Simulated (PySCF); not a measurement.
# Telling isomers of C10H8N2 apart by NMR

PySCF 2.14 calculation with structure optimised with GFN2-xTB and NMR shieldings at PBE0/pcSseg-1/GIAO; no solvent model, fast rotation and ring inversion assumed for equivalent nuclei, a single conformation, non-relativistic Hamiltonian.

Scale: ¹H, ¹³C against TMS (reference shieldings calculated alike). Where no couplings were computed, multiplicities follow the n + 1 count of equivalent neighbours, and m marks all less simple cases (inequivalent or close neighbours, rings, F or P nearby). Shifts are as computed. Against solution values, carbons near 30 ppm lie about +3 ppm off and those near 130 ppm about +5 ppm. Of 1211 compounds with measured shifts, 218 miss one by over three times the rms of a fit or turn the order of signals round; such compounds aren't used in these exercises.

(1) Tabulate the signals of `c1cc(-c2ccncc2)ccn1`, `c1ccc(-c2ccccn2)nc1`, `C#CCn1ncc2ccccc21`, `C=Nc1cccc2cccnc12` and their relative energies.

(2) What is the quickest way to tell c1cc(-c2ccncc2)ccn1 from c1ccc(-c2ccccn2)nc1?

(3) What is the quickest way to tell c1cc(-c2ccncc2)ccn1 from C=Nc1cccc2cccnc12?

(4) What is the quickest way to tell c1ccc(-c2ccccn2)nc1 from C=Nc1cccc2cccnc12?

Results:

(1) 
```tsv
SMILES	carbon types	δC	δH	E rel. (kcal/mol)
c1cc(-c2ccncc2)ccn1	2×C 8×CH	156.7, 154.1, 127.1	9.14 (d, 4H), 7.55 (d, 4H)	6.5
c1ccc(-c2ccccn2)nc1	2×C 8×CH	161.0, 154.5, 142.9, 128.9, 127.2	9.29 (d, 2H), 9.01 (d, 2H), 8.12 (m, 2H), 7.41 (m, 2H)	0.0
C#CCn1ncc2ccccc21	3×C 6×CH 1×CH2	143.3, 136.2, 131.7, 130.3, 126.3, 125.8, 114.5, 82.7, 81.8, 42.1	8.07 (d, 1H), 8.00 (m, 1H), 7.95 (d, 1H), 7.72 (m, 1H), 7.54 (m, 1H), 5.40 (d, 2H), 1.86 (t, 1H)	57.0
C=Nc1cccc2cccnc12	3×C 6×CH 1×CH2	164.3, 154.4, 152.9, 142.3, 140.7, 133.1, 133.1, 127.7, 127.2, 125.9	9.10 (d, 1H), 8.42 (d, 1H), 8.28 (m, 1H), 8.21 (m, 1H), 7.98 (m, 1H), 7.89 (m, 1H), 7.77 (d, 1H), 7.55 (m, 1H)	16.2
```

Energies are electronic energies at PBE0/pcSseg-1 on these geometries, without zero-point or thermal terms, each for the one conformer computed, which needn't be the lowest.

(2) Count the carbon signals: 3 against 5. The first has a substituted aromatic carbon (C) at 154.1 ppm, the second an aromatic CH at 142.9 ppm. Their most deshielded carbons lie at 156.7 and 161.0 ppm.

(3) Count the carbon signals: 3 against 10. The first has an aromatic CH next to a ring nitrogen at 156.7 ppm, the second a C=N carbon (CH2) at 164.3 ppm.

(4) Count the carbon signals: 5 against 10. The first has a substituted aromatic carbon next to a ring nitrogen (C) at 161.0 ppm, the second a C=N carbon (CH2) at 164.3 ppm.

Time and hardware: 4 timed runs behind this (PBE0/pcSseg-1 NMR shielding; inputs of 20 atoms) took 58 s to 2.7 min of wall time each, on one thread (processor not recorded).
